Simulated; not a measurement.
Fl, configuration [Rn] 5f14 6d10 7s2 7p1.75 7d0.25 (fractional occupations, a model configuration).

Calculated with a radial shooting solver on a logarithmic mesh with Libxc functionals: scalar-relativistic Kohn-Sham, PBE, spin-unpolarised, spherical densities, finite nucleus; Fermi nuclear charge, rms radius 6.1 fm (estimated from 0.836 A^(1/3) + 0.57 fm).

Energy parts (hartree):
part                        energy
total                  -49230.7739
kinetic                 66227.1689
electron-nucleus      -132150.4458
Hartree                 17398.8972
exchange-correlation     -706.3943

Orbitals (lengths in bohr, moments of r in powers of bohr):
| orbital | occ. | eigenvalue (hartree) | <r^2> | <1/r> |
|---|---|---|---|---|
| 1s | 2 | -7417.084 | 0.0001318 | 196.3 |
| 2s | 2 | -1523.754 | 0.001911 | 46.33 |
| 2p | 6 | -1129.446 | 0.002035 | 32.17 |
| 3s | 2 | -410.2896 | 0.01249 | 16.41 |
| 3p | 6 | -305.3843 | 0.01526 | 12.60 |
| 3d | 10 | -244.0743 | 0.01310 | 11.29 |
| 4s | 2 | -118.3386 | 0.05575 | 7.157 |
| 4p | 6 | -84.42830 | 0.07157 | 5.741 |
| 4d | 10 | -61.12313 | 0.07731 | 5.122 |
| 4f | 14 | -39.81950 | 0.06955 | 4.755 |
| 5s | 2 | -31.31970 | 0.2136 | 3.396 |
| 5p | 6 | -19.98731 | 0.2898 | 2.750 |
| 5d | 10 | -11.44246 | 0.3700 | 2.352 |
| 5f | 14 | -3.66564 | 0.5238 | 1.925 |
| 6s | 2 | -6.01496 | 0.8673 | 1.562 |
| 6p | 6 | -2.89658 | 1.366 | 1.195 |
| 6d | 10 | -0.67801 | 2.736 | 0.8393 |
| 7s | 2 | -0.61413 | 5.245 | 0.5937 |
| 7p | 1.75 | -0.15511 | 14.13 | 0.3593 |
| 7d | 0.25 | -0.01021 | 446.6 | 0.05889 |

The highest occupied level is 7d at -0.278 eV. The density falls to 0.001 e/bohr^3 at r = 4.71 bohr.

Run time: the calculation behind this took 0.51 s of wall time on one thread (processor not recorded).
